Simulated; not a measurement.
Species: Mn2.25+. Configuration: [Ar] 3d(up 3, down 1.75) (fractional occupations, a model configuration).

Calculated with a radial shooting solver on a logarithmic mesh with Libxc functionals: scalar-relativistic Kohn-Sham, r2SCAN, spin-polarised, spherical densities, finite nucleus; meta-GGA in the generalised Kohn-Sham scheme; Fermi nuclear charge, rms radius 3.7057 fm.

Energy parts (eV):
part                      energy
total                 -31493.771
kinetic                31843.239
electron-nucleus      -74680.462
Hartree                12748.295
exchange-correlation   -1404.843

Orbitals (lengths in bohr, moments of r in powers of bohr; <r^-3> diverges for s and p1/2; r(max) is where P^2 peaks):
orbital  occ.  eigenvalue (eV)   r(max)  <r^-3>
1s down     1        -6475.262  0.03988       -
1s up       1        -6475.252  0.03988       -
2s up       1        -775.0928   0.2322       -
2s down     1        -774.3612   0.2321       -
2p up       3        -658.4992   0.1884   418.7
2p down     3        -657.9414   0.1884   419.2
3s up       1        -111.6922   0.7354       -
3s down     1        -109.9499   0.7358       -
3p up       3         -79.0734   0.7521   51.13
3p down     3         -77.3400   0.7529   50.78
3d up       3         -28.8206   0.7585   4.372
3d down  1.75         -27.1718   0.7625   4.288

The highest occupied level is 3d down at -27.172 eV. The electron density at the nucleus is 1.324e+04 e/bohr^3 (large components only).

The run behind this took 0.14 s on one thread (processor not recorded).
